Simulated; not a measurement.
The numbers below are computed, except where a source is named.
Problem. Spin polarisation of the 6p4 shell in the radon ion Rn2+. Start: [Hg] 6p(up 2, down 2); electrons of 6p are moved from spin down to spin up, other shells keep equal spins. Level of theory: non-relativistic Kohn-Sham, TPSS, spin-polarised, spherical densities, point nucleus; meta-GGA in the generalised Kohn-Sham scheme (a radial shooting solver on a logarithmic mesh with Libxc functionals). Estimate the energy gained and the exchange splitting at a moment of 2 Bohr magnetons.

Solution. At moment 2 the spin-polarisation energy is -0.791 eV and the 6p exchange splitting 1.602 eV, that is 0.801 eV per Bohr magneton; E = -I m^2/4 would give I = 0.791 eV.

Timing: of two timed runs behind this, the shorter took 0.25 s of wall time and the longer 0.27 s, on one thread (processor not recorded).
